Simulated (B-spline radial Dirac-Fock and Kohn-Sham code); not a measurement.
Am⁴²⁺: scattering cross sections and density moments

System: Am⁴²⁺, 1s2 2s2 2p6 3s2 3p6 3d10 4s2 4p6 4d10 4f7.

These are calculated numbers from a radial finite-basis atomic code; the model is relativistic Hartree-Fock (Dirac-Fock) wave functions, averaged over the configuration.

```
Sum of ⟨r⟩                          : 10.61 bohr
Sum of ⟨r²⟩                         : 3.137 bohr²
Sum of ⟨1/r⟩                        : 770.96 per bohr
Langevin diamagnetic susceptibility : -2.48 × 10⁻⁶ cm³/mol
Lamb shielding (α²/3)Σ⟨1/r⟩         : 13680 ppm
```

Coherent scattering is the Thomson cross section weighted by f₀², without anomalous dispersion; incoherent scattering is Klein-Nishina weighted by S. The Lamb formula is the non-relativistic shielding expression. Electron correlation is left out. A dash stands where the photon energy is too low for the approximation behind that column; near and below the binding energies the other columns are rough too.

```
hν (keV)  coherent (b)  incoherent (b)  incoherent per electron (b)
       1          1863               –                            –
       5          1744               –                            –
      20         857.9           7.452                        0.141
      30         539.2           10.99                        0.207
      50         277.5           15.36                        0.290
     100         95.12           18.76                        0.354
     500         5.559           14.55                        0.274
    1000         1.484           10.95                        0.207
```

Incoherent scattering overtakes coherent scattering between 100 and 500 keV.
